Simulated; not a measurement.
The structure below was handed to an optimiser as a first guess. [K(OH)]+ (intended: bonds K1–O2, O2–H3), bond O2-H3 stretched by 0.9 A.

```xyz
3

K     -1.3103    -0.9762    -1.0773
O      0.2996    -0.3028     0.2073
H      1.0107     1.2791     0.8699
```
Charge +1, spin multiplicity 2.

Method: frozen-core CCSD(T)/def2-TZVP, unrestricted.

After 10 energy evaluations the energy has fallen by 103.9 kcal/mol and the intended bonds are there. Against the start: Newly counted as bonds: O2–H3 (1.86 → 0.98 Å). The end point (C∞v): minimum.

Final geometry:
Bond lengths (Å): K1–O2 2.698, O2–H3 0.977; angles (°): K1–O2–H3 179.9.

At the end point <S²> of the reference = 0.76. Frozen core orbitals: 6, fewer than the noble-gas cores hold. Bonds are judged by distance (1.2 times the sum of covalent radii, 1.32 for bridging hydrogen, 1.5 where pieces are held stiffly; atoms across a flat four-ring of two O, N, S or halogen bridges, and doubly bridged s-block atoms, are not joined).
